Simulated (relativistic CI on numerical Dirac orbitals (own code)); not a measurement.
**Mt¹⁰¹⁺: computed level list**

These numbers are calculated, not measured: Dirac-Coulomb-Breit CI, separate exchange-only KLI orbitals for each configuration, QED by a radiative potential, unscaled Slater integrals (own radial code, finite nucleus).

CI space (outside the closed core 1s2): 2s2 2p4, 2s 2p5, 2p6, 2s2 2p3 3s, 2s2 2p3 3p, 2s2 2p3 3d, 2p5 3s, 2p5 3p, 2s 2p4 3s, 2p5 3d, 2s 2p4 3p, 2s2 2p3 4s, 2s2 2p3 4p, 2s2 2p2 3s2, 2s 2p4 3d, 2s2 2p3 4d, 2s2 2p3 4f, 2s2 2p2 3s 3p, 2s2 2p3 5s, 2s2 2p2 3s 3d, 2s2 2p3 5p, 2s2 2p2 3p2, 2s2 2p3 5d, 2s2 2p3 5f, 2s2 2p3 5g, 2s2 2p2 3p 3d, 2s2 2p2 3d2, 2s 2p3 3s2, 2s 2p4 4s, 2s 2p4 4p, 2s 2p3 3s 3p, 2s 2p4 4d, 2s 2p4 4f, 2s 2p3 3s 3d, 2s 2p3 3p2, 2s 2p3 3p 3d. Levels of other configurations are missing.

The lowest level is 2s2 2p4 3P_2, with 67 % of that term; Hund's rules for 2s2 2p4 give 3P with J = 2, in agreement.

```tsv
No.	Configuration	Term	J	E (Ry)	%	Next component (%)	Landé g
1	2s2 2p4	3P	2	0.00	67	33 1D	1.254
2	2s2 2p4	1S	0	8.34	66	34 3P	
3	2s2 2p4	3P	1	701.22	100		1.432
4	2s2 2p4	1D	2	702.02	67	33 3P	1.072
5	2s 2p5	3P°	2	755.84	100		1.408
6	2s 2p5	1P°	1	767.39	66	34 3P°	1.102
7	2s2 2p3 3s	3P°	2	1319.77	50	23 5S°	1.429
8	2s2 2p3 3s	1P°	1	1320.99	33	28 3D°	1.081
9	2s2 2p3 3p	3D	2	1336.28	26	22 1D	1.096
10	2s2 2p3 3p	3P	1	1336.46	33	19 5P	1.413
11	2s2 2p4	3P	0	1411.79	66	33 1S	
12	2s 2p5	3P°	0	1460.81	100		
13	2s 2p5	3P°	1	1463.90	66	34 1P°	1.200
14	2p6	1S	0	1528.69	99		
15	2s2 2p3 3p	3D	3	1539.26	52	23 5P	1.277
16	2s2 2p3 3p	3P	1	1539.45	34	29 1P	1.280
17	2s2 2p3 3p	3P	2	1543.18	46	22 1D	1.276
18	2s2 2p3 3p	3P	0	1546.79	67	33 1S	
19	2s2 2p3 3d	3D°	2	1553.28	33	28 3F°	1.004
20	2s2 2p3 3d	3F°	3	1553.99	27	24 1F°	1.015
21	2s2 2p3 3d	3D°	1	1554.73	37	27 3P°	1.016
22	2s2 2p3 3d	3P°	0	1555.88	66	23 5D°	
23	2s2 2p3 3d	3F°	4	1593.61	52	23 5D°	1.201
24	2s2 2p3 3d	3D°	2	1595.10	34	28 3P°	1.181
25	2s2 2p3 3d	3D°	3	1596.64	49	20 1F°	1.188
26	2s2 2p3 3d	1P°	1	1598.58	31	30 3D°	1.097
27	2s2 2p3 4s	3P°	2	1995.88	50	23 5S°	1.435
28	2s2 2p3 4s	1P°	1	1996.27	33	28 3D°	1.075
29	2s2 2p3 4p	3D	2	2002.46	26	22 1D	1.102
30	2s2 2p3 4p	3P	1	2002.54	33	19 5P	1.407
31	2s2 2p3 3s	5S°	2	2020.62	54	36 3D°	1.539
32	2s2 2p3 3s	3D°	3	2021.63	100		1.249
33	2s2 2p3 3s	3S°	1	2022.19	56	44 3D°	1.257
34	2s2 2p3 3s	1D°	2	2023.08	68	30 3D°	0.964
35	2s2 2p3 3s	3P°	0	2030.16	100		
36	2s2 2p3 3s	3P°	1	2030.27	67	33 1P°	1.242
37	2s2 2p3 3p	5P	1	2036.19	46	22 3D	1.591
38	2s2 2p3 3p	3F	2	2036.45	33	29 3P	1.142
39	2s2 2p3 3p	3F	3	2036.94	44	33 1F	1.027
40	2s2 2p3 3p	3P	2	2044.97	47	22 1D	1.250
41	2s2 2p3 3p	3D	1	2045.05	74	22 1P	0.575
42	2s2 2p3 3p	3P	0	2053.32	65	33 1S	
43	2s 2p4 3s	5P	3	2067.80	67	32 3D	1.474
44	2s 2p4 3s	3P	2	2072.17	56	20 3D	1.305
45	2s 2p4 3s	3S	1	2082.28	51	20 3P	1.731
```

Energies count from the lowest computed level; ° marks odd parity.

The mean weight of the leading LS term, summed over parents, in these 45 levels is 56 %, and that of the leading jj configuration (from the same eigenvectors) 99 %, so jj coupling describes them better and the LS labels are nominal.

At this charge energies of transitions that change n are usually good to better than 1 %, and those within a shell (Δn = 0) to a few per cent.

LS names give the leading component of a level, which can be under half, so a name can repeat, a term be missing and a line seem to break the LS rules.

The calculation behind this took 6 s of wall time on one thread (processor not recorded).
